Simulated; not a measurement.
All-electron atom: Ra4+ in [Xe] 4f14 5d10 6s1.5 6p4 7s0.5 (fractional occupations, a model configuration). Calculated with a radial shooting solver on a logarithmic mesh with Libxc functionals: scalar-relativistic Kohn-Sham, LDA (Slater exchange, VWN5 correlation), spin-polarised, spherical densities, finite nucleus; open shells are filled with parallel spins first (spin-orbit coupling, left out, can overturn this in heavy ions); Fermi nuclear charge, rms radius 5.7211 fm.

Normalised radial functions P(r) = r R(r), r in bohr:

r,5d up,7s down
0.00315,0.0004,0.0532
0.004304,0.0009,0.0586
0.005832,0.0021,0.0604
0.007968,0.0046,0.0557
0.01089,0.0103,0.0409
0.01487,0.0223,0.0132
0.02032,0.0466,-0.0263
0.02776,0.0923,-0.0683
0.03792,0.1699,-0.0913
0.05139,0.2777,-0.0688
0.07021,0.3941,0.0111
0.09591,0.4352,0.1060
0.131,0.2808,0.1164
0.179,-0.1119,-0.0163
0.2446,-0.5370,-0.1684
0.3341,-0.5764,-0.1075
0.4528,-0.0425,0.1460
0.6186,0.7479,0.2508
0.8451,1.1579,-0.0302
1.155,0.9595,-0.3701
1.577,0.4930,-0.2621
2.155,0.1525,0.2738
2.944,0.0251,0.6656
3.99,0.0020,0.5495
5.45,0.0000,0.2091
7.446,0.0000,0.0327
10.17,0.0000,0.0017

5d up: eigenvalue -109.72 eV, 2 radial nodes at r = 0.166, 0.461 bohr, <r> = 0.991 bohr, 90 % of the charge inside 1.45 bohr. 7s down (empty): eigenvalue -28.181 eV, 6 radial nodes at r = 0.0166, 0.0678, 0.174, 0.384, 0.826, 1.86 bohr, <r> = 3.31 bohr, 90 % of the charge inside 4.60 bohr.

Cost: the calculation behind this took 0.29 s on one thread (processor not recorded).
